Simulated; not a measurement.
Two structures of CH10N2Si, closed shell, reached by relaxing down either side of one saddle point (PBE0-D4/def2-TZVP). Energies are electronic, without zero-point energy. Basis: def2-TZVPP and def2-QZVPP; cores frozen in the correlated methods. Extrapolation: Hartree–Fock as exp(−7.88 √X), correlation as X^−2.97. First:

```xyz
14
angstrom
Si -0.2825 0.1763 1.1981
N 0.2943 -0.6106 -0.2141
C -0.0163 -0.1961 -1.5632
H 0.0778 1.6131 1.0766
H 0.4084 -0.5328 2.3049
N -1.9612 0.2092 1.5531
H 2.7798 0.2788 -0.5564
H 3.4380 0.5088 -0.8300
H 0.5844 -1.5725 -0.1390
H -0.9170 -0.6715 -1.9725
H 0.8153 -0.4027 -2.2441
H -0.1813 0.8849 -1.5825
H -2.5556 0.9362 1.1923
H -2.4841 -0.6211 1.7769
```

Second:

```json
{"atom": "Si1", "x (Å)": "0.2217", "y (Å)": "1.4748", "z (Å)": "1.8044"}
{"atom": "N2", "x (Å)": "0.0947", "y (Å)": "-1.5340", "z (Å)": "-0.9302"}
{"atom": "C3", "x (Å)": "0.1547", "y (Å)": "-0.5082", "z (Å)": "-1.9634"}
{"atom": "H4", "x (Å)": "-0.4883", "y (Å)": "2.6235", "z (Å)": "2.4302"}
{"atom": "H5", "x (Å)": "1.2535", "y (Å)": "1.0243", "z (Å)": "2.7913"}
{"atom": "N6", "x (Å)": "-0.9232", "y (Å)": "0.3065", "z (Å)": "1.3026"}
{"atom": "H7", "x (Å)": "1.0051", "y (Å)": "-1.9522", "z (Å)": "-0.7861"}
{"atom": "H8", "x (Å)": "0.9618", "y (Å)": "1.9400", "z (Å)": "0.5992"}
{"atom": "H9", "x (Å)": "-0.5306", "y (Å)": "-2.2813", "z (Å)": "-1.2040"}
{"atom": "H10", "x (Å)": "-0.8311", "y (Å)": "-0.0534", "z (Å)": "-2.0755"}
{"atom": "H11", "x (Å)": "0.4826", "y (Å)": "-0.8678", "z (Å)": "-2.9472"}
{"atom": "H12", "x (Å)": "0.8361", "y (Å)": "0.2833", "z (Å)": "-1.6461"}
{"atom": "H13", "x (Å)": "-1.6138", "y (Å)": "-0.0228", "z (Å)": "1.9577"}
{"atom": "H14", "x (Å)": "-0.6227", "y (Å)": "-0.4330", "z (Å)": "0.6672"}
```

Task: Which bonds change from the first to the second?

Result: CH₈N₂Si ([CH3][NH][SiH2][NH2]) + H₂ → SiNH₅ ([NH2][SiH3]) + CH₅N ([CH3][NH2]); bonds formed: Si1–H8, N2–H7; bonds broken: Si1–N2, H7–H8.

Task: Give the saddle point's structure and its height above each. (To be estimated.)

Result: By the calculation: 49.20 kcal/mol above the first and 42.55 kcal/mol above the second (CCSD(T) at an estimated basis limit (MP2 extrapolated from triple and quadruple zeta, plus CCSD(T) − MP2 in triple zeta)).
```tsv
atom	x (Å)	y (Å)	z (Å)
Si1	0.2726	0.3879	1.0607
N2	0.6078	-0.6016	-0.5042
C3	-0.0963	-0.2054	-1.7148
H4	0.2299	1.8354	0.7434
H5	0.8464	-0.3285	2.2250
N6	-1.4262	0.1351	1.3466
H7	1.6522	-0.1044	-0.2327
H8	2.1054	0.6024	0.5866
H9	0.5749	-1.6027	-0.3482
H10	-1.1796	-0.2760	-1.5752
H11	0.2005	-0.8241	-2.5633
H12	0.1548	0.8314	-1.9463
H13	-2.1360	0.7786	1.0423
H14	-1.8062	-0.6284	1.8802
```

No T1 diagnostic of these runs exceeds 0.011.

Labels in which every atom is bracketed show which atoms are joined, not bond orders.

For scale, one of the runs: CCSD(T)/def2-TZVPP, 275 basis functions, launched by `dft run in.yaml --threads 8 --pin off --events-out ev --progress --plain --max-ram 19148MiB`. The run took 82 s on 8 CPU threads of an Arm Neoverse V2 (shared host), with 7.6 GiB of host memory at its peak.
